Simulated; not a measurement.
Reactions of H₆NPSi₂ (`[SiH3]N1[SiH2]P1`).

Program: an electronic-structure code. Geometries: PBE0-D4/def2-TZVP. ΔE: electronic, gas phase. CBS: MP2 limit from def2 TZ/QZ plus the TZ coupled-cluster correction, frozen cores. This one scheme is used for every species. DFT in def2-TZVPP. For Ga outer-core shells are correlated without core-valence functions, which leaves a few kJ/mol of doubt a bond. Scalar relativity is left out up to krypton. Each species was taken in one conformer, which may not be the lowest.

| reaction | PBE0-D4 (eV) | HF/CBS(def2) (eV) | PBE-D4 (eV) |
| --- | --- | --- | --- |
| `[SiH3]N1[SiH2]P1` + CH₃SH → `CS[SiH3]` + `N1[SiH2]P1` | 0.11 | 0.33 | 0.07 |
| `[SiH3]N1[SiH2]P1` + `CB(C)O` → `CB(C)O[SiH3]` + `N1[SiH2]P1` | -0.05 | -0.15 | -0.04 |
| `[SiH3]N1[SiH2]P1` + `[OH][Ga]([F])[F]` → `[F][Ga]([F])[O][SiH3]` + `N1[SiH2]P1` | -0.19 | -0.38 | -0.16 |
| `[SiH3]N1[SiH2]P1` + `CCSS` → `CCSS[SiH3]` + `N1[SiH2]P1` | 0.09 | 0.35 | 0.04 |
| `[SiH3]N1[SiH2]P1` + `O[Si]S` → `[SiH3]O[Si]S` + `N1[SiH2]P1` | -0.25 | -0.37 | -0.23 |
| `[SiH3]N1[SiH2]P1` + `CC#CS` → `CC#CS[SiH3]` + `N1[SiH2]P1` | 0.07 | 0.29 | 0.04 |

Question: Give the CCSD(T)/CBS values in the same order. (An estimate is asked.)

Answer: The calculation gave: 0.19, -0.08, -0.23, 0.15, -0.28, 0.14 eV.

Largest T1 diagnostic: 0.015, for `O[Si]S`.

Wall-clock times of runs on species here (5 to 14 atoms): PBE-D4/def2-TZVPP single point (14 runs), 0.4 to 12 s each; PBE0-D4/def2-TZVP vibrational analysis (13 runs), 7.5 s to 9.5 min each. They ran on 2 to 4 threads of various AMD EPYC, Arm Neoverse and Intel Xeon processors (where recorded). Some hosts were shared, and the program was a development build.
